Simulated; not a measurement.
C3H6FNSi, SMILES `NC1(F)C=C[SiH2]1`. Total charge 0; spin multiplicity 1.

```xyz
12

N    -0.789    1.441    0.659
C    -0.177    0.178    0.624
F    -0.092   -0.399    1.916
C     1.193    0.171   -0.017
C     1.141   -0.629   -1.091
Si   -0.634   -1.064   -0.774
H    -0.288    2.099    1.247
H    -1.755    1.399    0.952
H     2.042    0.738    0.367
H     1.948   -0.828   -1.783
H    -0.926   -2.453   -0.332
H    -1.663   -0.651   -1.768
```

(1) What are the harmonic wavenumbers in cm⁻¹ at PBE0-D4/def2-TZVP (finite differences of forces, unscaled)? (An estimate is asked.)

(2) Is this a minimum?

(3) Give the ideal-gas thermochemistry at 298.15 K and 1 bar (rigid rotor, harmonic oscillator; point group C1, symmetry number 1).

## Answers

(1) The calculation gave: 158, 211, 321, 358, 391, 420, 555, 592, 628, 642, 745, 771, 803, 815, 944, 959, 986, 1007, 1073, 1260, 1296, 1344, 1607, 1662, 2210, 2226, 3123, 3228, 3523, 3623.

(2) Yes, all 30 modes are real.

(3) Zero-point energy 224.2 kJ/mol; H(298) − E = 243.9 kJ/mol; entropy 330.3 J/(mol·K), of which translation 166.7, rotation 112.7, vibration 51.0; G(298) − E = 145.4 kJ/mol.

Wall times of runs on this molecule (12 atoms): PBE0-D4/def2-TZVP relaxation, 35 s; PBE0-D4/def2-TZVP vibrational analysis, 4 min. They ran on 4 threads of Arm Neoverse V1 (where recorded). Some hosts were shared with other jobs. The program was a development build.
